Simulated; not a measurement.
Results of a calculation; reference values are marked as such.
Es I, 99 electrons, occupied as [Rn] 5f11 7s2 (the NIST ground configuration).

Code: a radial shooting solver on a logarithmic mesh with Libxc functionals. Model: Dirac Kohn-Sham, PBEsol, spin-unpolarised, spherical densities, point nucleus; open shells are shared between the two j in proportion to 2j + 1.

Energy parts (Ry):
total: -67998.0712
kinetic: 87505.6137
electron-nucleus: -179506.5338
Hartree: 25087.9404
exchange-correlation: -1085.0916

Orbitals (lengths in bohr, moments of r in powers of bohr):
orbital,occ.,eigenvalue (Ry),<r^2>,<r>,<r^4>
1s1/2,2,-10211.07,0.0002105,0.01217,1.304e-07
2s1/2,2,-1962.050,0.003064,0.05022,0.00001701
2p1/2,2,-1895.294,0.002076,0.04024,9.518e-06
2p3/2,4,-1487.019,0.003234,0.05149,0.00002061
3s1/2,2,-506.4526,0.01991,0.1313,0.0006049
3p1/2,2,-476.3041,0.01776,0.1229,0.0005067
3p3/2,4,-380.4154,0.02380,0.1430,0.0008873
3d3/2,4,-334.4842,0.01769,0.1227,0.0005504
3d5/2,6,-315.9473,0.01927,0.1285,0.0006425
4s1/2,2,-134.2684,0.09097,0.2836,0.01185
4p1/2,2,-120.4402,0.08997,0.2808,0.01186
4p3/2,4,-94.52180,0.1159,0.3194,0.01950
4d3/2,4,-73.09453,0.1131,0.3133,0.01959
4d5/2,6,-68.47613,0.1210,0.3244,0.02234
4f5/2,6,-40.23211,0.1101,0.3076,0.02108
4f7/2,8,-38.95757,0.1138,0.3129,0.02243
5s1/2,2,-30.67808,0.3735,0.5778,0.1950
5p1/2,2,-25.02861,0.3994,0.5961,0.2267
5p3/2,4,-18.36318,0.5155,0.6775,0.3787
5d3/2,4,-10.20223,0.6268,0.7427,0.5909
5d5/2,6,-9.21623,0.6751,0.7707,0.6876
6s1/2,2,-4.25588,1.829,1.278,4.856
6p1/2,2,-2.59543,2.309,1.431,8.090
6p3/2,4,-1.58224,3.355,1.720,17.61
5f5/2,4.71429,-0.39873,1.635,1.141,6.811
7s1/2,2,-0.29825,17.05,3.868,468.3
5f7/2,6.28571,-0.26783,1.822,1.193,9.347
7p1/2,0,-0.09445,33.79,5.387,2019
6d3/2,0,-0.06815,17.27,3.663,754.5
6d5/2,0,-0.03913,23.65,4.250,1496

The highest occupied level is 5f7/2 at -3.644 eV. The density falls to 0.001 e/bohr^3 at r = 5.04 bohr.

Run time: the calculation behind this needed 0.25 s on one thread (processor not recorded).
